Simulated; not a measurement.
Dy IV, 63 electrons, occupied as [Xe] 4f9. Calculated with a radial shooting solver on a logarithmic mesh with Libxc functionals: Dirac Kohn-Sham, PBE, spin-unpolarised, spherical densities, point nucleus; open shells fill j = l - 1/2 first.

Radial electron density D(r) = 4 pi r^2 rho(r):

```
   r/bohr * D(r) (the largest magnitude, 114, reaches the edge; | marks zero)
 0.001154 |  *
 0.001527 |   *
 0.002021 |      *
 0.002653 |         *
  0.00351 |              *
 0.004644 |                    *
 0.006145 |                           *
 0.008066 |                                  *
  0.01067 |                                        *
  0.01412 |                                           *
  0.01868 |                                         *
  0.02472 |                                      *
  0.03245 |                                      *
  0.04293 |                                             *
   0.0568 |                                                      *
  0.07516 |                                                      *
  0.09865 |                                             *
   0.1305 |                                           *
   0.1727 |                                                 *
   0.2285 |                                          *
   0.2999 |                         *
   0.3969 |                      *
   0.5251 |                         *
   0.6948 |                *
    0.912 |        *
    1.207 |     *
    1.597 |  *
    2.112 |*
    2.773 *
    3.669 *
    4.854 *
```

D(r) has 4 maxima, at r = 0.0147, 0.0651, 0.181, 0.497 bohr, and minima at 0.0283, 0.119, 0.355 bohr, inside which lie 2.02, 11.15, 29.53 electrons.

The calculation behind this took 0.15 s (wall time) on one thread (processor not recorded).
